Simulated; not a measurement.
Values are calculated unless marked as measured or tabulated.
Initial-state core-level shifts of the einsteinium ion Es+ when its valence configuration changes from [Rn] 5f11 7s1. Level of theory: Dirac Kohn-Sham, LDA (Slater exchange, Perdew-Wang correlation), spin-unpolarised, spherical densities, finite nucleus; open shells are shared between the two j in proportion to 2j + 1; Fermi nuclear charge, rms radius 5.85 fm (estimated from 0.836 A^(1/3) + 0.57 fm) (a radial shooting solver on a logarithmic mesh with Libxc functionals). Shifts are changes of the shell-averaged eigenvalues in eV (positive: less bound); the change of the density at the nucleus, which sets a Mossbauer isomer shift, is in e/bohr^3, on a base of 1.115e+07.

| valence | 3p | 4d | 4f | 5p | density at nucleus |
|---|---|---|---|---|---|
| 5f9 7s1 7p2 | -17.939 | -17.816 | -17.886 | -17.406 | +567 |
| 5f10 6d1 7s1 | -5.682 | -5.640 | -5.674 | -5.477 | +199 |
| 5f11 6d1 | +0.877 | +0.882 | +0.879 | +0.903 | -304 |
| 5f12 | +5.783 | +5.777 | +5.798 | +5.721 | -433 |
| 5f10.5 6d0.5 7s1 | -2.788 | -2.771 | -2.787 | -2.701 | +96 |
| 5f11.5 6d0.5 | +3.410 | +3.406 | +3.417 | +3.379 | -373 |
| 5f8 7s1 7p3 | -27.952 | -27.691 | -27.811 | -26.889 | +921 |
| 5f10.5 7s1.5 | -3.356 | -3.341 | -3.355 | -3.280 | +270 |
| 5f11 6d0.5 7s0.5 | +0.462 | +0.464 | +0.463 | +0.475 | -156 |

Time and hardware: 10 timed runs behind this took 0.18 to 0.28 s of wall time each (median 0.22 s), on one thread (processor not recorded).
